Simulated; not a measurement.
All values below come from CAM-B3LYP-D3(BJ)/def2-SVP // PBE0-D3(BJ)/def2-SVP. All species are isolated molecules in the gas phase. One relaxed conformer stands for a flexible species; it need not be the lowest.  In the def2 sets, heavy atoms carry core potentials.

Reference species (SMILES): `C[N](C)[Sn]([CH3])([N](C)C)[N](C)C` (neutral, multiplicity 1).

```yaml
LUMO: 1.55 eV
HOMO–LUMO gap: 8.51 eV
HOMO: -6.95 eV
```

After one change: the LUMO increases by 0.04 eV; the HOMO–LUMO gap is nearly the same; the HOMO increases by 0.03 eV.

Question: Name the change that produced these shifts. The new species is one of these.
A. `C=[CH][Sn]([N](C)C)([N](C)C)[N](C)C`
B. `CCC[CH2][Sn]([N](C)C)([N](C)C)[N](C)C`
C. `C[N](C)[Sn]([CH2]c1ccccc1)([N](C)C)[N](C)C`
D. `C[N](C)[Sn]([c]1ccccc1)([N](C)C)[N](C)C`

Answer: B, `CCC[CH2][Sn]([N](C)C)([N](C)C)[N](C)C`
